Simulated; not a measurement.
Species: the uranium ion U3+. Configuration: [Rn] 5f3 (the NIST ground configuration). All-electron calculation, scalar-relativistic Kohn-Sham, PBE, spin-polarised, spherical densities, point nucleus; open shells are filled with parallel spins first (spin-orbit coupling, left out, can overturn this in heavy ions). Program: a radial shooting solver on a logarithmic mesh with Libxc functionals.

X-ray form factor f0, the Fourier transform of the density (f0(0) = 89):

sin(theta)/lambda (1/angstrom)  f0 (electrons)
0.05                                    88.060
0.1                                     85.439
0.15                                    81.644
0.2                                     77.278
0.25                                    72.841
0.3                                     68.644
0.4                                     61.363
0.5                                     55.368
0.6                                     50.235
0.8                                     41.813
1                                       35.383
1.25                                    29.196
1.5                                     24.282
2                                       17.606

Timing: the run behind this took 0.43 s of wall time on one thread (processor not recorded).
